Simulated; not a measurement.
All-electron atom: Tb IV in [Kr] 4d10 4f8 5s1 5p6 5f1 (not the ground configuration). Method: scalar-relativistic Kohn-Sham, BLYP, spin-polarised, spherical densities, point nucleus; open shells are filled with parallel spins first (spin-orbit coupling, left out, can overturn this in heavy ions); computed with a radial shooting solver on a logarithmic mesh with Libxc functionals.

Local quantities along the radius. ELF = 1/(1 + alpha^2) is the electron localisation function; alpha = (tau - tau_W)/tau_unif compares the Pauli kinetic energy density with that of the uniform gas (summed over spins). tau is taken from the large components.

```
   r/bohr * ELF (the largest magnitude, 0.999, reaches the edge; | marks zero)
 0.001681 |                                                      *
 0.002279 |                                                      *
 0.003113 |                                                      *
 0.004253 |                                                      *
  0.00581 |                                                      *
 0.007874 |                                                      *
  0.01076 |                                                     *
   0.0147 |                                                 *
  0.01992 |                                     *
  0.02721 |                   *
  0.03717 |                    *
  0.05038 |                                  *
  0.06883 |                                        *
  0.09403 |                           *
   0.1285 |                   *
   0.1741 |                                   *
   0.2378 |                                     *
   0.3249 |             *
   0.4404 |                             *
   0.6016 |                                      *
   0.8219 |                      *
    1.114 |                   *
    1.522 |                               *
    2.079 |                 *
     2.84 |*
    3.849 |*
    5.259 |*
    7.184 *
    9.736 *
```

On this mesh the ELF has minima near r = 0.032, 0.13, 0.32, 0.96 bohr, which separate the shells, and maxima near 0.069 (0.74), 0.20 (0.74), 0.60 (0.72), 1.5 (0.59).

Timing: the calculation behind this needed 0.31 s (wall time) on one thread of Intel Xeon Platinum 8488C. The host was shared, so the time is rough.
